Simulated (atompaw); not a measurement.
## Ra: variants of one PAW (atompaw) potential

Base potential:

atompaw 4.2.0.5 input, output lines left out:

```
Ra 88
GGA-PBE scalarrelativistic loggrid 2001 logderivrange -5 5 251
7 7 6 4 0 0
7 0 0
7 1 0
6 2 0
0 0 0
c
c
c
c
c
v
v
c
c
c
c
v
v
c
c
c
v
c
2
3.00 2.20 2.05 3.00
n
n
y
3.8
n
custom rrkj gramschmidtortho sinc
bessel
2.75
3.00
3.00
3.00
3.00
3.00
```

All-electron outer shells of the reference configuration (PBE, scalar-relativistic, ld1.x):

```tsv
shell	level (eV)	outermost node (bohr)	outermost maximum (bohr)
5d	-81.59	0.46	0.88
6s	-47.24	0.86	1.53
6p	-28.66	0.98	1.82
7s	-12.59	1.97	3.62
6d	-11.67	1.22	2.68
7p	-8.62	2.44	4.53
```

Cutoffs, loose and tight: the cutoffs (Ry, on a coarse ladder) from which the occupation-weighted sum of valence levels, in a spherical-Bessel basis at the reference potential, stays within 10 and 1 mRy of its value at 400 Ry. They see the waves, projectors and local potential, not the compensation charge or the core. A dash means not determined.

A true bound ghost makes a file unfit for plane-wave use even where its test errors are small: the radial tests pick states by their node count and pass the ghost by.

```csv
change,outcome,"cutoff, loose","cutoff, tight",bound ghosts
base,generated,8 Ry,15 Ry,none
"all radii scaled by about 0.76 (s 2.08, p 2.28, d 2.28 bohr); local potential bessel scheme, radius 1.56 bohr; augmentation sinc compensation charge, radius 1.66 bohr; PAW radius 2.28 bohr; waves and projectors: custom rrkj gramschmidtortho; core correction smooth core density matched at 2.28 bohr","generated, no UPF (negative core plus compensation charge)",15 Ry,18 Ry,none
"all radii scaled by about 0.85 (s 2.34, p 2.56, d 2.56 bohr); local potential bessel scheme, radius 1.74 bohr; augmentation sinc compensation charge, radius 1.88 bohr; PAW radius 2.56 bohr; waves and projectors: custom rrkj gramschmidtortho; core correction smooth core density matched at 2.56 bohr","generated, no UPF (negative core plus compensation charge)",12 Ry,18 Ry,none
"all radii scaled by about 0.95 (s 2.62, p 2.86, d 2.86 bohr); local potential bessel scheme, radius 1.96 bohr; augmentation sinc compensation charge, radius 2.10 bohr; PAW radius 2.86 bohr; waves and projectors: custom rrkj gramschmidtortho; core correction smooth core density matched at 2.86 bohr","generated, no UPF (negative core plus compensation charge)",10 Ry,15 Ry,none
"all radii scaled by about 1.11 (s 3.06, p 3.34, d 3.34 bohr); local potential bessel scheme, radius 2.28 bohr; augmentation sinc compensation charge, radius 2.44 bohr; PAW radius 3.34 bohr; waves and projectors: custom rrkj gramschmidtortho; core correction smooth core density matched at 3.34 bohr",generated,8 Ry,12 Ry,none
"all radii scaled by about 1.28 (s 3.52, p 3.84, d 3.84 bohr); local potential bessel scheme, radius 2.62 bohr; augmentation sinc compensation charge, radius 2.82 bohr; PAW radius 3.84 bohr; waves and projectors: custom rrkj gramschmidtortho; core correction smooth core density matched at 3.84 bohr",generated,6 Ry,10 Ry,s
```

**Question.** What comes out with this change to the base: all radii scaled by about 1.20 (s 3.30, p 3.60, d 3.60 bohr); local potential bessel scheme, radius 2.46 bohr; augmentation sinc compensation charge, radius 2.64 bohr; PAW radius 3.60 bohr; waves and projectors: custom rrkj gramschmidtortho; core correction smooth core density matched at 3.60 bohr?

**Answer.** outcome: generated; cutoff, loose: 6 Ry; cutoff, tight: 10 Ry; bound ghosts: none.

Reading the sweep of the scale of all radii (base = 1) (base included, trends over the rows without a ghost): The loose cutoff falls from 15 Ry at 0.76 to 6 Ry at 1.2. A larger radius leaves more room for a smooth pseudo-wave, so fewer plane waves are needed; a smaller one forces it to follow the all-electron wave where it bends sharply. Bound ghosts are found at 1.28.

Cost: 7 timed runs behind this needed 6.5 to 7.1 s of wall time each (median 6.6 s), on one thread (processor not recorded).
